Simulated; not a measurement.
Consider the redistribution: `[CH3][AlH][SnH2][SiH3]` + `FC[SiH3]` → `[CH3][AlH][CH2]F` + `[SiH3][SnH2][SiH3]`.

Isolated molecules relaxed with PBE0-D4/def2-TZVP; ΔE leaves out vibrations. CCSD(T)/CBS is the MP2 limit (def2-TZVPP, def2-QZVPP) plus CCSD(T) − MP2 in def2-TZVPP, frozen cores. def2 core potentials past Kr. For Sn outer-core shells are correlated without core-valence functions, which leaves a few kJ/mol of doubt a bond. Each species was taken in one conformer, which may not be the lowest.

| species | CCSD(T)/CBS(def2) energy (Eh) |
| --- | --- |
| `[CH3][AlH][SnH2][SiH3]` | -788.58046 |
| `FC[SiH3]` | -429.90570 |
| `[CH3][AlH][CH2]F` | -421.50169 |
| `[SiH3][SnH2][SiH3]` | -796.97679 |

(1) Work out ΔE.

Largest T1 diagnostic among the species: 0.013.

Answers

(1) ΔE = (-421.50169) + (-796.97679) − (-788.58046) − (-429.90570) = 0.00768 Eh = +20.2 kJ/mol.

Wall times of runs on species here: PBE0-D4/def2-TZVP vibrational analysis (3 runs), 55 s to 2.3 min each. They ran on 2 to 4 threads of Arm Neoverse V2 (where recorded). Some shared hosts; development build.
